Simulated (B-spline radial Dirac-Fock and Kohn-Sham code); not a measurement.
Electron momentum distribution of Cm³⁵⁺: Compton profiles

System: curium as Cm³⁵⁺ in the configuration 1s2 2s2 2p6 3s2 3p6 3d10 4s2 4p6 4d10 4f14 5s1.

Method: the impulse approximation on Dirac-Fock densities. Computed with a radial B-spline solver. pz is in atomic units of momentum; subshell profiles are per electron, for a selection of subshells; open shells are spread over both j values by their weights.

```csv
pz,J total,J 1s1/2,J 2s1/2,J 4f7/2,J 5s1/2
0,2.641,0.00693,0.0250,0.0421,0.180
0.4,2.633,0.00693,0.0250,0.0421,0.175
0.5,2.629,0.00693,0.0250,0.0421,0.171
0.6,2.623,0.00693,0.0250,0.0421,0.168
0.8,2.610,0.00693,0.0249,0.0421,0.159
1,2.594,0.00693,0.0249,0.0421,0.148
1.2,2.575,0.00693,0.0249,0.0421,0.136
1.4,2.554,0.00693,0.0249,0.0421,0.122
1.6,2.532,0.00693,0.0248,0.0421,0.109
1.8,2.508,0.00693,0.0248,0.0421,0.0960
2,2.484,0.00693,0.0247,0.0421,0.0834
2.5,2.421,0.00692,0.0246,0.0421,0.0570
3,2.358,0.00692,0.0244,0.0421,0.0393
4,2.227,0.00691,0.0240,0.0419,0.0268
5,2.069,0.00689,0.0234,0.0412,0.0261
7,1.669,0.00685,0.0220,0.0372,0.0153
10,1.097,0.00677,0.0193,0.0253,0.00407
15,0.5653,0.00657,0.0141,0.00880,0.00253
20,0.3251,0.00631,0.00923,0.00257,0.000576
30,0.1328,0.00564,0.00312,0.000226,0.000335
40,0.06461,0.00487,0.00103,2.56e-05,0.000119
60,0.02150,0.00337,0.000589,< 1e-6,1.26e-05
100,0.005257,0.00143,0.000364,< 1e-6,8.53e-06
```

J(0) = 2.641. The 4f7/2 subshell gives the largest part, 13 %.

Mean momentum ⟨p⟩ by subshell (a.u.): 1s1/2 121, 2s1/2 43.0, 2p1/2 55.6, 2p3/2 43.5, 3s1/2 21.2, 3p1/2 25.2, 3p3/2 21.6, 3d3/2 25.9, 3d5/2 24.9, 4s1/2 11.5, 4p1/2 13.0, 4p3/2 11.5, 4d3/2 13.1, 4d5/2 12.6, 4f5/2 14.0, 4f7/2 13.8, 5s1/2 6.89.
